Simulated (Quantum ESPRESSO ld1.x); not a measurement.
Values are calculated unless marked as measured or tabulated.
Question: Species: U53+. Configuration: [Kr] 4d3. Code: ld1.x of Quantum ESPRESSO 7.5. Model: scalar-relativistic Kohn-Sham, LDA (Slater exchange, Perdew-Zunger correlation), spin-polarised, spherical densities, point nucleus; open shells are filled with parallel spins first. Some entries of the table are withheld. Estimate them.

orbital,occ.,eigenvalue (hartree),r(max) (bohr),<r> (bohr)
1s up,1,-4367.57,0.0081,0.01364
1s down,1,-4367.56,0.0081,0.01364
2s up,1,-900.867,0.048,0.05726
2s down,1,-900.701,0.048,0.05726
2p up,3,-765.800,0.041,0.05337
2p down,3,-765.654,0.041,0.05336
3s up,1,-301.389,0.136,0.1463
3s down,1,-301.274,0.136,0.1462
3p up,3,-263.638,0.138,0.1499
3p down,3,-263.513,0.138,0.1498
3d up,5,-231.968,0.112,0.1358
3d down,5,-231.812,0.112,0.1358
4s up,1,-139.899,0.289,(1)
4s down,1,-139.503,0.289,(2)
4p up,3,-126.063,(3),0.3084
4p down,3,-125.673,(4),0.3085
4d up,3,-113.506,(5),0.3058
4d down,0,-113.114,(6),0.3060

Answer: 
(1) 4s up <r> (bohr): 0.2943
(2) 4s down <r> (bohr): 0.2943
(3) 4p up r(max) (bohr): 0.303
(4) 4p down r(max) (bohr): 0.303
(5) 4d up r(max) (bohr): 0.298
(6) 4d down r(max) (bohr): 0.298

Timing: the run behind this took 0.72 s of wall time on one thread (processor not recorded).
